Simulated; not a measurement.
A made-up structure of C2H4BN, singlet:

```
8
angstrom
C 0.0474 -1.0775 0.5121
C 0.0396 0.1790 -0.1156
B 1.1283 -0.8536 -0.2977
N -0.7261 1.2565 -0.1645
H -0.4489 2.0497 -0.7427
H -1.5971 1.3268 0.3617
H 2.1290 -1.3363 -0.7001
H -0.5650 -1.6246 1.1823
```

It is relaxed with PBE-D4/def2-SVP and then PBE0-D4/def2-TZVP. Atoms count as bonded within 1.22 times the sum of their covalent radii (H–H: 0.88 Å). The end point is not checked to be a true minimum.

(1) Does its bonding change? (Judge from chemistry; the calculation decides.)

## Answers

(1) The calculation gives: No: no bond forms or breaks.

Where it ends: The first stage lowers the energy by 0.32 eV in 6 steps. It ends as C₂H₄BN ([NH2][C]1[BH][CH]1):
```xyz
8
angstrom
C -0.0158 -1.1064 0.5673
C 0.0090 0.1035 -0.0579
B 1.1200 -0.8450 -0.2967
N -0.6901 1.2304 -0.1746
H -0.3636 1.9759 -0.7605
H -1.5566 1.3660 0.3159
H 2.1454 -1.1413 -0.8088
H -0.6410 -1.6632 1.2508
```

Labels in which every atom is bracketed show which atoms are joined, not bond orders.

For scale, one of the runs: PBE0-D4/def2-TZVP relaxation, 148 basis functions, launched by `dft run in.yaml --threads 2 --pin off --events-out ev --progress --plain --max-ram 4352MiB`. The run took about 10 s on 2 CPU threads of a Oxide Virtual Turin-like (shared host).
